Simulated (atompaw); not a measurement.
## iridium: PAW (atompaw) pseudisation with PBE, scalar-relativistic reference atom.

Input for atompaw 4.2.0.5:

```
Ir 77
GGA-PBE scalarrelativistic loggrid 2001 logderivrange -7 5 301
6 6 5 4 0 0
6 0 0
6 1 0
5 2 7
0 0 0
c
c
c
c
c
v
c
c
c
v
v
c
c
v
c
2
2.25 1.85 1.60 1.75
y
-1.15
n
n
y
-0.25
n
custom rrkj gramschmidtortho sinc
3 -0.5 troulliermartins
2.25
1.95
1.25
1.70
2.25
2.25
PWSCFOUT
UPFDX 0.0125d0 UPFXMIN -7.d0 UPFZMESH 77.d0
END
```

Command:

```bash
atompaw < Ir.input > Ir.log
```

The program printed (summary file):

```
[... start of the log left out ...]
   Valence                  :     -817.49551091429521

 PAW parameters:
       lmax =            2
         rc =    2.2653408891769229
        irc =         1481
   rc_shape =    1.8569593501362427
    rc_vloc =    1.6080006452074498
    rc_core =    1.7578700398370553
   Vloc: Norm-conserving Troullier-Martins with l= 3;e=  -5.0000E-01
   Projector type: RRKJ pseudization + Gram-Schmidt ortho.
   Sinc^2 compensation charge shape zeroed at   1.8570E+00

 Number of basis functions     6
 No.   n  nodes  l      Energy         Cp coeff         Occ
  1    6    5    0   -0.1578927E+01  0.1000000E+01  0.0000000E+00
  2  999    6    0   -0.1150000E+01  0.4700804E+00  0.0000000E+00
  3    5    3    1   -0.5323070E+01  0.1000000E+01  0.6000000E+01
  4    6    4    1   -0.1033451E+01 -0.1923551E+00  0.0000000E+00
  5    5    2    2   -0.1794037E+01  0.1000000E+01  0.7000000E+01
  6  999    3    2   -0.2500000E+00  0.1653826E+01  0.0000000E+00

 Eigenvalues of overlap operator (in the basis of projectors):
    1       -1.45996510E+03
    2       -1.50391589E-01
    3       -1.39207884E-01
    4        2.82828683E+00
    5        3.99812675E+00
    6        2.86550429E+01

The overlap operator has at least one negative eigenvalue!
It might be not positive definite...
Program is stopping.
This probably means that your projectors are too similar
or that your PAW basis is incomplete.
Advice: try to change your input parameters (f.i. : reference energies).
```

The run stopped because the overlap operator built from these waves and projectors is not positive definite.

The run took about 14 s on one core of a shared server CPU.
